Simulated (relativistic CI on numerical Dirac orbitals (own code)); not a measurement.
Sensitivity of the levels of Hs LXXII to α and to the nuclear radius

Calculated at this level of theory: Dirac-Coulomb-Breit CI, orbitals from a KLI potential per configuration, derivatives by finite differences, unscaled Slater integrals, QED left out (own radial code, finite nucleus).

CI space (outside the closed core [Ar] 3d10): 4s²4p⁶4d, 4s²4p⁶4f, 4s²4p⁵4d², 4s²4p⁵4d4f, 4s4p⁶4d², 4s4p⁶4d4f. Double excitations out of closed p, d and f shells are left out; levels of such configurations are missing from the list, as are those of other unlisted configurations, and high levels can miss mixing partners.

With x = (α/α₀)² − 1 an excitation energy changes as ω = ω₀ + qx; K = 2q/ω₀ is the relative enhancement. Terms are leading LS components, so labels can repeat. The field-shift factor is F = δν/δ⟨r²⟩ for the transition from the lowest level.

Lowest level 4s²4p⁶4d ²D3/2.

| Level | ω₀ (cm⁻¹) | q (cm⁻¹) | K | F (GHz/fm²) |
| --- | --- | --- | --- | --- |
| 4s²4p⁶4d ²D5/2 | 1100860 | 1.157e+06 | 2.1 | 247 |
| 4s²4p⁵4d² ⁴D°3/2 | 2300651 | 219400 | 0.191 | 290 |
| 4s²4p⁵4d² ⁴D°1/2 | 2335207 | 240600 | 0.206 | 300 |
| 4s²4p⁵4d² ⁴F°5/2 | 2354748 | 224900 | 0.191 | 289 |
| 4s²4p⁵4d² ²G°7/2 | 2365591 | 216300 | 0.183 | 280 |
| 4s²4p⁵4d² ²P°3/2 | 2494424 | 232800 | 0.187 | 297 |
| 4s²4p⁵4d² ⁴D°5/2 | 3357498 | 1.371e+06 | 0.816 | 531 |
| 4s²4p⁵4d² ⁴G°9/2 | 3397353 | 1.37e+06 | 0.807 | 518 |
| 4s²4p⁵4d² ⁴F°7/2 | 3414027 | 1.376e+06 | 0.806 | 528 |
| 4s²4p⁵4d² ⁴D°3/2 | 3444929 | 1.381e+06 | 0.802 | 540 |
| 4s²4p⁵4d² ⁴P°5/2 | 3449074 | 1.377e+06 | 0.799 | 535 |
| 4s²4p⁵4d² ²H°11/2 | 3460567 | 1.369e+06 | 0.791 | 519 |
| 4s²4p⁵4d² ²G°7/2 | 3469302 | 1.37e+06 | 0.79 | 535 |

At this charge energies of transitions that change n are usually good to better than 1 %, and those within a shell (Δn = 0) to a few per cent.
